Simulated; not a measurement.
Removal energies from the protactinium ion Pa4+, [Rn] 5f(5/2: 1, 7/2: 0), by Delta-SCF beside the eigenvalue of the level emptied. Calculated with a radial shooting solver on a logarithmic mesh with Libxc functionals: Dirac Kohn-Sham, PBE, spin-unpolarised, spherical densities, finite nucleus; Fermi nuclear charge, rms radius of each element as measured or else 0.836 A^(1/3) + 0.57 fm. Sub-shells are occupied by j as written (lower j first in brackets).

| removed from | final configuration | Delta-SCF (eV) | -eigenvalue (eV) |
|---|---|---|---|
| 5f5/2 | [Rn] | 45.629 | 38.167 |
| 6p3/2 | [Hg] 5f(5/2: 1, 7/2: 0) 6p(1/2: 2, 3/2: 3) | 60.122 | 54.193 |
| 6p1/2 | [Hg] 5f(5/2: 1, 7/2: 0) 6p(1/2: 1, 3/2: 4) | 69.808 | 63.323 |
| 6s1/2 | [Xe] 4f14 5d10 5f(5/2: 1, 7/2: 0) 6s1 6p6 | 87.868 | 80.894 |

Run times: 5 timed runs behind this took 0.19 to 0.21 s of wall time each (median 0.2 s), on one thread (processor not recorded).
